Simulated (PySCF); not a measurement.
Compound: C₉H₁₂O₅.
Atom-mapped SMILES: `[CH2:1]=[CH:2][C@@H:3]1[O:4][CH2:5][C@:6]12[CH2:7][O:8][C@H:9]2[O:10][CH2:11][C:12](=[O:13])[OH:14]`

NICS = −σ at a ghost point: NICS(0) at the centroid of the ring atoms, NICS(1) 1 Å to either side along the normal of their mean plane, zz for the tensor component along that normal. Level: GIAO PBE0/pcSseg-1 (PySCF, non-relativistic, gas phase) on the PBE0-D3(BJ)/def2-SVP geometry, one conformer.

Ring bond lengths (Å), with Mayer bond orders in brackets: C3–O4 1.428 (0.91), O4–C5 1.431 (0.92), C5–C6 1.520 (1.00), C6–C3 1.542 (0.94); C6–C7 1.525 (1.01), C7–O8 1.437 (0.89), O8–C9 1.409 (0.97), C9–C6 1.533 (0.93).

**Question.** What do the NICS probes read (ppm)?

**Answer.** 
```csv
ring,type,NICS(0),"NICS(1), two faces","NICS(1)zz, two faces",rms pucker (Å),"centre to ring atoms, mean (Å)"
C3–O4–C5–C6,4-membered ring with O; formal bonds all single,-0.8,0.8 / 0.8,4.6 / 4.7,0.00,1.05
C6–C7–O8–C9,4-membered ring with O; formal bonds all single,-2.0,-0.4 / -0.5,1.5 / 2.1,0.01,1.04
```

**Question.** What can be read from them?

**Answer.** 
- C3–O4–C5–C6: mean NICS(1)zz 4.6 ppm, deshielded. C3, C5, C6 have four or more neighbours; no verdict on aromaticity is drawn.
- C6–C7–O8–C9: mean NICS(1)zz 1.8 ppm, near zero. C6, C7, C9 have four or more neighbours, and the NICS criterion for π rings isn't applied.

**Question.** At the second NICS(1) probe listed for ring C6–C7–O8–C9, 1 Å off the ring, how large is the induced field along the normal in 1 T applied along it?

**Answer.** NICSzz × B0 = 2.1 ppm × 1 T = 2 μT, along the applied field.

**Question.** What are the shieldings of the ring atoms and their hydrogens in the same run (means over atoms taken as equivalent)?

**Answer.** 
```tsv
atoms	environment	σ isotropic (ppm)	principal values of the symmetric part, first atom (ppm)
C3	sp3 carbon bound to oxygen	96.2	79.5, 86.5, 122.7
O4	cyclic ether oxygen	298.7	250.4, 288.6, 357.1
C5	sp3 carbon bound to oxygen	110.5	81.0, 87.9, 162.5
C6	sp3 carbon at a ring junction	134.2	117.1, 134.9, 150.6
C7	sp3 carbon bound to oxygen	109.8	82.9, 89.7, 156.8
O8	cyclic ether oxygen	274.7	221.2, 267.7, 335.4
C9	sp3 carbon bearing two oxygens	76.2	64.7, 76.6, 87.1
H on C3	methine hydrogen	26.62	24.6, 25.4, 29.8
H on C5	methylene hydrogen	26.73	22.7, 26.8, 30.7
H on C5	methylene hydrogen	26.07	22.7, 26.2, 29.4
H on C7	methylene hydrogen	26.81	23.8, 26.3, 30.3
H on C7	methylene hydrogen	27.05	24.0, 26.3, 30.8
H on C9	methine hydrogen	25.81	21.8, 26.6, 29.0
```

**Question.** How do the values depend on the level or the medium?

**Answer.** 
```json
{"level": "PBE0/pcSseg-1, gas", "NICS(0), C3–O4–C5–C6": "-0.8", "mean NICS(1)zz, C3–O4–C5–C6": "4.6", "NICS(0), C6–C7–O8–C9": "-2.0", "mean NICS(1)zz, C6–C7–O8–C9": "1.8"}
{"level": "WP04/pcSseg-1, gas", "NICS(0), C3–O4–C5–C6": "-1.6", "mean NICS(1)zz, C3–O4–C5–C6": "4.1", "NICS(0), C6–C7–O8–C9": "-2.6", "mean NICS(1)zz, C6–C7–O8–C9": "1.5"}
```

The geometry is the same throughout.

Wall time of the runs with 26 atoms in the input: PBE0/pcSseg-1 NMR shielding, 58 s; WP04/pcSseg-1 NMR shielding, 58 s. They ran on 2 threads of Intel Xeon at 2.6 GHz. Each time covers all that its run computed. The machines were shared with other jobs, which can slow a run.
